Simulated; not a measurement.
Species: H$_{3}$Al$_{2}$O, SMILES `[OH][Al-][AlH2]` (charge -1, multiplicity 3).

Task: Give a relaxed geometry from PBE0-D3(BJ)/def2-TZVPD run with an electronic-structure code.

Result: One answer among several that fit: the end point of this relaxation (other conformers can exist; outside a Z-matrix the atoms follow the SMILES, hydrogens last).
Z-matrix (Å, degrees):
```
Al
O 1 1.7598
H 2 0.9571 1 115.33
Al 1 2.5186 2 124.96 3 -179.27
H 4 1.6197 1 118.44 2 179.97
H 4 1.6247 5 113.68 1 -179.85
```
